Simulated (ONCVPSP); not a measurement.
**Pseudopotential generation for Pd: ONCV, LDA (Perdew-Zunger), scalar-relativistic.**

Pd, optimised norm-conserving Vanderbilt (ONCV), made with ONCVPSP 4.0.1 (LDA (Perdew-Zunger), scalar-relativistic). Core [Ar] 3d10, reference 4s2 4p6 4d10. Waves: 4s: rc 0.90 bohr, ncon 3, nbas 6, qcut 6.7 1/bohr, 2 projectors, debl 1.2 Ha; 4p: rc 1.60 bohr, ncon 3, nbas 7, qcut 8.1 1/bohr, 2 projectors, debl 2.3 Ha; 4d: rc 1.85 bohr, ncon 4, nbas 8, qcut 7 1/bohr, 2 projectors, debl 1.2 Ha. Local part: polynomial inside 0.60 bohr (lpopt 2, dvloc0 2 Ha). Core correction: Teter function, fcfact 4.25, rcfact 1.

In the s channel the program set the typed energies aside and used -3.140, 0.250 Ha.

All-electron outer shells of the reference configuration (LDA (Perdew-Zunger), scalar-relativistic, ld1.x):

```json
{"shell": "4s", "level (eV)": "-85.44", "outermost node (bohr)": "0.45", "outermost maximum (bohr)": "0.85"}
{"shell": "4p", "level (eV)": "-51.36", "outermost node (bohr)": "0.46", "outermost maximum (bohr)": "0.91"}
{"shell": "4d", "level (eV)": "-4.31", "outermost node (bohr)": "0.45", "outermost maximum (bohr)": "1.10"}
```

Calculated quality:

- Ghost test: no bound ghost flagged; GHOST(+) flagged for s at 149.8 eV
- Configuration tests: 1 of 4 tests not solved or not reliable
- rms error of d²Exc/dni dnj: 4.49 mHa without and 3.10 mHa with the model core

Generation and tests took about 2.9 s on one core of a shared server CPU.
